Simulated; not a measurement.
Og, configuration [Rn] 5f14 6d10 7s2 7p6 (a chosen configuration; the ground configuration is not known). Calculated with a radial shooting solver on a logarithmic mesh with Libxc functionals: scalar-relativistic Kohn-Sham, PBE, spin-polarised, spherical densities, point nucleus.

Normalised radial functions P(r) = r R(r), r in bohr:

r	6d	7p
0.0006835	0.0000	0.0016
0.0009413	0.0000	0.0026
0.001286	0.0001	0.0042
0.001757	0.0002	0.0066
0.002419	0.0005	0.0105
0.003305	0.0010	0.0162
0.004552	0.0023	0.0249
0.006219	0.0049	0.0370
0.008564	0.0107	0.0532
0.0117	0.0222	0.0715
0.01598	0.0444	0.0873
0.02201	0.0854	0.0906
0.03007	0.1483	0.0664
0.04141	0.2291	0.0034
0.05657	0.2863	-0.0791
0.07791	0.2431	-0.1224
0.1064	0.0334	-0.0514
0.1454	-0.2685	0.1045
0.2002	-0.3714	0.1556
0.2736	-0.0247	-0.0357
0.3767	0.4820	-0.2282
0.5147	0.4318	-0.0555
0.7088	-0.2921	0.2941
0.9683	-0.9385	0.2665
1.323	-0.9787	-0.1820
1.822	-0.5866	-0.6136
2.489	-0.2257	-0.6899
3.427	-0.0515	-0.4841
4.682	-0.0067	-0.2329
6.448	-0.0004	-0.0726
8.809	0.0000	-0.0137

6d: eigenvalue -35.951 eV, 3 radial nodes at r = 0.110, 0.278, 0.634 bohr, <r> = 1.30 bohr, 90 % of the charge inside 1.89 bohr. 7p: eigenvalue -7.089 eV, 5 radial nodes at r = 0.0420, 0.119, 0.262, 0.540, 1.18 bohr, <r> = 2.70 bohr, 90 % of the charge inside 4.00 bohr.

The run behind this took 0.58 s on one thread (processor not recorded).
